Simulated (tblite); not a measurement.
H₇Si₃, charge +1, singlet, at a GFN2-xTB geometry (a state made from the parent by changing its charge); GFN1-xTB (tblite 0.6.0).

tblite was given this input:
```
$ tblite run mol.xyz --method gfn1 --charge 1 --spin 0 --etemp 2000 --json tblite.json --no-restart

# file mol.xyz
10

Si     1.99021143     0.48810223    -0.27569413
Si     0.02973324    -0.83196335    -0.18771791
Si    -1.95702212     0.31208490     0.45284327
H      3.42755488     0.24164392    -0.08415758
H      2.00307832     1.91755025    -0.60949375
H      0.09035199    -1.37894484    -1.55796462
H      0.50634798    -1.92392707     0.68489403
H     -3.04730110    -0.65603819     0.44410341
H     -2.15722693     1.38834973    -0.51630882
H     -1.70372071     0.85623309     1.78689012
```

The log (banner, timings and long lists left out):

```
xTB calculator
 | screened Coulomb repulsion
 | Coulomb electrostatics
 |  * isotropic Klopman-Ohno-Mataga-Nishimoto electrostatics
 |  * onsite third-order electrostatics
 | DFT-D3(BJ) dispersion correction

halogen bonding energy    0.0000000000000E+00 Eh
repulsion energy          7.5109861599499E-02 Eh
dispersion energy        -3.5999512101354E-03 Eh
number of electrons       1.8000000000000E+01 e
integral cutoff           2.8146159136829E+01 bohr

------------------------------------------------------------
  cycle        total energy    energy error   density error
------------------------------------------------------------
      1     -8.759120438730  -8.8306303E+00   3.1760901E-01
      2     -8.814740668484  -5.5620230E-02   1.6214010E-01
      3     -8.816776254953  -2.0355865E-03   4.4854415E-02
      4     -8.817465300650  -6.8904570E-04   1.3748126E-02
      5     -8.817590630514  -1.2532986E-04   3.4463978E-03
      6     -8.817620606887  -2.9976372E-05   2.0945640E-03
      7     -8.817634524248  -1.3917362E-05   4.8111848E-04
      8     -8.817635271622  -7.4737387E-07   1.6895377E-04
      9     -8.817635381400  -1.0977804E-07   1.7907930E-05
------------------------------------------------------------

electronic energy        -8.8891452917897E+00 Eh
total energy             -8.8176353814003E+00 Eh

Post processing:
 | Mayer-Wiberg bond orders

[Info] JSON dump of results written to 'tblite.json'
```
